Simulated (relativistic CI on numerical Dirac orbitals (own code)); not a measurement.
# Calculated levels, Pu V

Calculated at this level of theory: Dirac-Coulomb-Breit CI, separate exchange-only KLI orbitals for each configuration, a model potential for QED, valence Slater integrals scaled by 0.85, P86 correlation energy added to each configuration (own radial code, finite nucleus).

Configuration list (outside the closed core [Rn]): 5f4, 5f3 6d, 5f2 6d2, 5f3 7s, 5f3 7p, 5f3 5g, 5f2 6d 7s, 5f3 7d, 5f2 7s2, 5f3 8p, 5f2 7p2. Levels of other configurations are missing.

```tsv
No.	Configuration	Term	J	E (cm⁻¹)	%	Landé g	Lifetime (s)
41	5f4	3F	4	32843.2	33	1.115	1.35e-01
42	5f4	3H	6	32891.5	44	1.113	5.14e-02
43	5f4	3M	10	34191.6	88	1.087	4.12e-01
44	5f4	3F	3	34262.3	40	1.226	4.64e-02
45	5f4	3D	1	34651.2	52	0.870	3.25e-02
46	5f4	3F	2	35269.5	39	1.151	3.97e-02
47	5f4	3G	5	35439.7	43	1.125	4.57e-02
48	5f4	3F	3	35745.9	48	1.254	8.07e-02
49	5f4	3L	9	35854.1	58	1.069	8.07e-02
50	5f4	5D	4	36681.7	43	1.164	6.57e-02
51	5f4	1I	6	36957.2	32	1.056	5.92e-02
52	5f4	3F	3	37048.7	66	1.116	4.61e-02
53	5f4	3H	5	38291.2	72	1.062	1.07e-01
54	5f4	1G	4	39443.2	48	1.037	4.25e-02
55	5f4	1L	8	40046.7	39	1.031	2.64e-02
56	5f4	3G	5	41080.5	51	1.097	3.13e-02
57	5f4	3G	3	41285.6	65	0.902	5.84e-02
58	5f4	3G	4	41516.9	49	1.098	5.37e-02
59	5f4	3K	6	41954.6	55	0.952	1.64e-01
60	5f4	1D	2	42208.3	53	1.010	3.10e-02
61	5f4	1K	7	42250.7	65	1.033	4.95e-02
62	5f4	3H	4	42561.1	61	0.906	5.37e-02
63	5f4	3H	6	43651.9	48	1.088	5.51e-02
64	5f4	3F	2	43678.0	63	0.815	7.21e-02
65	5f4	3F	4	44413.4	40	1.129	3.32e-02
66	5f4	3K	8	44683.6	55	1.068	1.77e-01
67	5f4	3P	0	44765.0	61		2.03e-02
68	5f4	3K	7	45296.2	77	1.037	1.53e-01
69	5f4	3H	5	45443.8	48	0.972	3.77e-02
70	5f4	3F	4	45876.4	39	1.166	4.17e-02
```

Energies count from the lowest computed level; lifetimes are radiative, by E1, M1, E2 decay to levels of this space only.

The mean weight of the leading LS term, summed over parents, in these 30 levels is 53 %, and that of the leading jj configuration (from the same eigenvectors) 62 %.

At this charge configurations can still be misplaced by up to about 7 % of their energy. Levels and lines within the n = 5 or 6 shells can be off by up to 10 % or somewhat more, and those that change n by about 2 %, since core polarisation is missing.

LS names give the leading component of a level, which can be under half, so a name can repeat, a term be missing and a line seem to break the LS rules.

Run time: the calculation behind this took 2.8 s of wall time on one thread (processor not recorded).
